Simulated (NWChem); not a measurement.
Molecule: C₃H₃NOSi; SMILES N#CC1=C[SiH2]O1

```xyz
9

N     -0.0736    -3.0257     0.0000
C     -0.0115    -1.8537     0.0000
C      0.0984    -0.4226     0.0000
C      1.2084     0.3812     0.0000
Si    -0.0355     1.7631     0.0000
O     -1.0695     0.3251     0.0000
H      2.2651     0.0984     0.0000
H     -0.2341     2.5841     1.2366
H     -0.2341     2.5841    -1.2366
```
Atoms are numbered in this order, from 1.

All runs: NWChem. Pople sets run with spherical d functions. Structure relaxed at the PBE-D3(BJ)/def2-SVP level. Vertical excitations in the gas phase; the lowest state need not have the same character in each row.

For level B3LYP/6-31G*, full TDDFT:

```yaml
lowest excitation, singlet (eV): 4.77
lowest state with f > 0.02, singlet (eV): 4.87
oscillator_strength_of_that_bright_state: 0.120
orbital gap (eV): 5.19
```

Task: How do the values read with level PBE/6-31G*, full TDDFT instead?

Result: lowest excitation, singlet (eV): 4.30
lowest state with f > 0.02, singlet (eV): 4.48
oscillator strength of that bright state: 0.076
orbital gap (eV): 3.50
